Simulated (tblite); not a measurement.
Species: C₅H₉BF₂Si.
Numbering: `[CH2:1]=[C:2]([CH3:3])[C@@:4]1([B:5]([F:6])[F:7])[CH2:8][SiH2:9]1` (hydrogens: H10, H11 on C1; H12, H13, H14 on C3; H15, H16 on C8; H17, H18 on Si9)

Computed with GFN2-xTB (tblite), gas phase: L-BFGS steps from a force-field or distance-geometry start until the largest atomic force falls under 0.01 eV/Å.

Step 50: E = -755.2185 eV
```
atom  x, y, z in Å  |  force x, y, z in eV/Å
C1      1.5759   -0.7283    1.1628    0.015   0.028  -0.011
C2      0.9379   -0.0610    0.2105   -0.017   0.062   0.039
C3      1.6446    0.9736   -0.6272   -0.013  -0.052   0.004
C4     -0.4947   -0.3190   -0.1159    0.034   0.011  -0.043
B5     -0.7323   -1.1379   -1.3880   -0.015   0.078  -0.018
F6      0.1916   -1.3392   -2.3221   -0.017   0.022   0.003
F7     -1.9103   -1.6747   -1.7037   -0.029   0.019   0.053
C8     -1.4887   -0.4699    1.0573    0.009   0.013  -0.011
Si9    -1.7413    1.1494    0.1614    0.056  -0.050  -0.021
H10     2.6196   -0.5508    1.3591   -0.001   0.001   0.043
H11     1.0997   -1.4854    1.7625   -0.013   0.032  -0.026
H12     2.6072    0.5911   -0.9597    0.002   0.043  -0.005
H13     1.0496    1.2323   -1.4998    0.024  -0.024  -0.004
H14     1.8240    1.8840   -0.0511   -0.045  -0.094  -0.004
H15    -2.2097   -1.2694    0.9551   -0.002   0.000  -0.009
H16    -1.0240   -0.4656    2.0335   -0.001  -0.020   0.018
H17    -2.8326    1.3391   -0.7752    0.006  -0.040  -0.001
H18    -1.1254    2.3380    0.7289    0.006  -0.029  -0.006
```

Step 51: E = -755.2199 eV
```
atom  x, y, z in Å  |  force x, y, z in eV/Å
C1      1.5765   -0.7261    1.1665    0.028   0.026  -0.006
C2      0.9413   -0.0605    0.2118   -0.055   0.040   0.039
C3      1.6465    0.9737   -0.6268   -0.021  -0.063  -0.006
C4     -0.4900   -0.3223   -0.1145   -0.030   0.041  -0.067
B5     -0.7335   -1.1344   -1.3892   -0.033   0.054  -0.030
F6      0.1858   -1.3406   -2.3272   -0.025   0.030   0.016
F7     -1.9177   -1.6623   -1.7029    0.006   0.033   0.058
C8     -1.4880   -0.4724    1.0560    0.027  -0.001  -0.006
Si9    -1.7406    1.1466    0.1623    0.073  -0.041  -0.038
H10     2.6193   -0.5502    1.3617    0.044   0.011   0.059
H11     1.0998   -1.4805    1.7686   -0.024   0.019  -0.026
H12     2.6095    0.5943   -0.9604    0.018   0.038   0.012
H13     1.0517    1.2266   -1.5006    0.006  -0.010  -0.020
H14     1.8202    1.8863   -0.0530   -0.034  -0.091  -0.004
H15    -2.2119   -1.2695    0.9542    0.011  -0.005  -0.022
H16    -1.0238   -0.4707    2.0318    0.004  -0.014   0.042
H17    -2.8310    1.3320   -0.7760    0.006  -0.035   0.001
H18    -1.1229    2.3361    0.7263    0.001  -0.031  -0.006
```

Step 52: E = -755.2217 eV
```
atom  x, y, z in Å  |  force x, y, z in eV/Å
C1      1.5769   -0.7237    1.1705    0.036   0.024   0.001
C2      0.9447   -0.0591    0.2136   -0.075  -0.005   0.029
C3      1.6487    0.9732   -0.6266   -0.029  -0.058  -0.021
C4     -0.4849   -0.3247   -0.1140   -0.084   0.066  -0.058
B5     -0.7360   -1.1288   -1.3910   -0.002   0.034  -0.021
F6      0.1771   -1.3389   -2.3346   -0.023   0.039   0.017
F7     -1.9239   -1.6508   -1.6972   -0.021   0.021   0.040
C8     -1.4864   -0.4755    1.0545    0.041  -0.017   0.001
Si9    -1.7386    1.1428    0.1625    0.069  -0.014  -0.055
H10     2.6190   -0.5508    1.3664    0.079   0.024   0.069
H11     1.0980   -1.4745    1.7742   -0.033   0.002  -0.021
H12     2.6129    0.5996   -0.9620    0.035   0.020   0.036
H13     1.0543    1.2202   -1.5015   -0.018   0.006  -0.040
H14     1.8158    1.8872   -0.0546   -0.019  -0.069   0.001
H15    -2.2145   -1.2692    0.9526    0.032  -0.010  -0.034
H16    -1.0236   -0.4767    2.0306    0.006  -0.009   0.054
H17    -2.8286    1.3227   -0.7778    0.008  -0.028   0.005
H18    -1.1198    2.3332    0.7227   -0.001  -0.026  -0.003
```

Task: Estimate the geometry and energy of step 53. (The exact step hangs on the optimiser's Hessian estimate; all steps are aligned on step 52, rigid shifts and turns removed.)

Result: E = -755.2238 eV, largest force 0.129 eV/Å
```
atom  x, y, z in Å  |  force x, y, z in eV/Å
C1      1.5795   -0.7187    1.1763    0.030   0.013   0.013
C2      0.9473   -0.0580    0.2170   -0.060  -0.059  -0.001
C3      1.6501    0.9706   -0.6266   -0.028  -0.037  -0.041
C4     -0.4799   -0.3276   -0.1142   -0.109   0.064  -0.024
B5     -0.7401   -1.1210   -1.3948   -0.016  -0.008  -0.016
F6      0.1680   -1.3414   -2.3405   -0.033   0.044   0.013
F7     -1.9375   -1.6275   -1.6964    0.019   0.031   0.030
C8     -1.4841   -0.4806    1.0530    0.041  -0.021   0.012
Si9    -1.7348    1.1372    0.1617    0.040   0.021  -0.055
H10     2.6218   -0.5471    1.3722    0.080   0.036   0.068
H11     1.0994   -1.4660    1.7831   -0.034  -0.007  -0.017
H12     2.6174    0.6049   -0.9606    0.043  -0.004   0.057
H13     1.0579    1.2104   -1.5041   -0.038   0.017  -0.055
H14     1.8084    1.8867   -0.0570   -0.006  -0.035   0.006
H15    -2.2168   -1.2703    0.9498    0.055  -0.013  -0.044
H16    -1.0231   -0.4854    2.0301    0.006  -0.004   0.045
H17    -2.8260    1.3111   -0.7784    0.008  -0.022   0.005
H18    -1.1164    2.3289    0.7177    0.001  -0.016   0.003
```

The energy changes by -0.0021 eV. The first-order estimate −F·Δx gives -0.0029 eV and the mean of the old and new forces, exact on a quadratic surface, -0.0021 eV. The step makes an angle of 76° with the force vector and moves no atom by more than 0.027 Å.

The cost below is that of the whole relaxation. On one thread of an Arm Neoverse N1 (shared host), this took 2.0 s.
